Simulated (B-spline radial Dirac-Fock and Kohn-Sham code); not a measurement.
## Radiative decay of the 3d5/2 hole in Hs⁶⁺

System: Hs⁶⁺, configuration [Rn] 5f14 6d2 (predicted ground configuration).

The run's input, task.json:

```json
{"items": [{
  "Z": 108,
  "q": 6,
  "cfg": [[1, 0, 2], [2, 0, 2], [2, 1, 6], [3, 0, 2], [3, 1, 6], [3, 2, 10], [4, 0, 2], [4, 1, 6], [4, 2, 10], [4, 3, 14], [5, 0, 2], [5, 1, 6], [5, 2, 10], [5, 3, 14], [6, 0, 2], [6, 1, 6], [6, 2, 2]],
  "A": 269,
  "rrms": 5.9666,
  "do": ["binding", "quiet", "decay"],
  "holes": ["K", "L1", "L2", "L3", "M1", "M2", "M3", "M4", "M5", "N1", "N2", "N3", "N4", "N5", "N6", "N7"]
}]}
```

Run with: `python xray_run.py task.json out`

These are calculated numbers from a radial finite-basis atomic code; the model is independent-particle rates on relativistic LDA orbitals of the hole state (multipoles up to L = 3, Coulomb Auger matrix elements, transition energies from Dirac-Fock).

```
 line  multipole  energy (eV)  width (meV)  share (%)
  Mζ1         E1       3778.0         11.2       2.38
  Mα2         E1       4717.0         19.4       4.09
  Mα1         E1       4745.2          380       80.2
M5-O3         E1       5184.4         2.93      0.618
M5-O6         E1       5537.3         2.87      0.607
M5-O7         E1       5541.7         56.6       12.0
M5-P3         E1       5545.6        0.569      0.120
```

The listed lines hold 100.0 % of the radiative rate. The radiative width is 0.473 eV in the length form and 0.475 eV in the velocity form; the two differ because the transition energies are not eigenvalue differences of the potential that gave the orbitals.
